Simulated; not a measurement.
Reactions of C$_{3}$H$_{8}$AlCl (`C[CH]([AlH2])CCl`).

Computed with an electronic-structure code on PBE0-D4/def2-TZVP structures; ΔE is electronic, products minus reactants. CBS: MP2 limit from def2 TZ/QZ plus the TZ coupled-cluster correction, frozen cores. This one scheme is used for every species. For Se outer-core shells are correlated without core-valence functions, which leaves a few kJ/mol of doubt a bond. Scalar relativity is left out up to krypton. Each species was taken in one conformer, which may not be the lowest. Close contacts that the SMILES don't draw, and that count in the energies: Cl···Al 2.53 Å in `[AlH2][CH2]C(Cl)Cl`; Al···F 2.00 Å in `FC[S][AlH2]`.

Question: Order these by ΔE at CCSD(T)/CBS, lowest first. (Estimate.)
A. `C[CH]([AlH2])CCl` + `CC(Cl)Cl` → `[AlH2][CH2]C(Cl)Cl` + `CCCCl`
B. `C[CH]([AlH2])CCl` + `C1O[SiH2][SiH2]1` → `[AlH2][CH]1O[SiH2][SiH2]1` + `CCCCl`
C. `C[CH]([AlH2])CCl` + `NBO` → `OB[NH][AlH2]` + `CCCCl`
D. `C[CH]([AlH2])CCl` + H₂ → `C[CH2][AlH2]` + `CCl`
E. `C[CH]([AlH2])CCl` + `BBO` → `BB[O][AlH2]` + `CCCCl`
F. `C[CH]([AlH2])CCl` + `FCS` → `FC[S][AlH2]` + `CCCCl`
G. `C[CH]([AlH2])CCl` + `N=C[SeH]` → `[AlH2]/[N]=C\[SeH]` + `CCCCl`

Answer: E (-158.3 kJ/mol), F (-143.9 kJ/mol), G (-117.7 kJ/mol), C (-106.9 kJ/mol), D (-50.3 kJ/mol), A (-31.3 kJ/mol), B (-17.4 kJ/mol).

Largest T1 diagnostic: 0.014, for `BB[O][AlH2]`.

Wall times of runs on species here (2 to 13 atoms): PBE0-D4/def2-TZVP relaxation (17 runs), 0.15 to 78 s each on 2 to 4 threads; PBE0-D4/def2-TZVP vibrational analysis (14 runs), 0.15 s to 3.3 min each on 2 threads. They ran on various AMD EPYC, Arm Neoverse and Intel Xeon processors (where recorded). Some hosts were shared, and the program was a development build.
